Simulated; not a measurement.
All-electron atom: Np I in [Rn] 5f5 7s2 (not the ground configuration). All-electron calculation, non-relativistic Kohn-Sham, TPSS, spin-polarised, spherical densities, point nucleus; open shells are filled with parallel spins first (spin-orbit coupling, left out, can overturn this in heavy ions); meta-GGA in the generalised Kohn-Sham scheme; relativity is left out, which matters for an element this heavy. Program: a radial shooting solver on a logarithmic mesh with Libxc functionals.

Unscreened Slater integrals over Kohn-Sham orbitals (eV). They are taken over the spin-up orbitals.

integral,value
"F0(7s,7s)",5.0094
"F0(7s,5f)",6.4152
"G3(7s,5f)",0.23363
"F0(7s,6p)",6.2511
"G1(7s,6p)",0.35381
"F0(7s,6s)",6.3106
"G0(7s,6s)",0.20211
"F0(5f,5f)",19.239
"F2(5f,5f)",9.4922
"F4(5f,5f)",6.1637
"F6(5f,5f)",4.5117
"F0(5f,6p)",14.777
"F2(5f,6p)",6.3257
"G2(5f,6p)",3.9710
"G4(5f,6p)",2.9537
"F0(5f,6s)",16.069
"G3(5f,6s)",4.2164
"F0(6p,6p)",12.947
"F2(6p,6p)",7.0927
"F0(6p,6s)",13.674
"G1(6p,6s)",9.3828
"F0(6s,6s)",14.576

Derived for the open shells (J is the average intra-shell exchange parameter used in DFT+U). 5f: F4/F2 = 0.649, F6/F2 = 0.475, J = (286 F2 + 195 F4 + 250 F6)/6435 = 0.7839 eV.

Cost: the run behind this took 0.34 s (wall time) on one thread (processor not recorded).
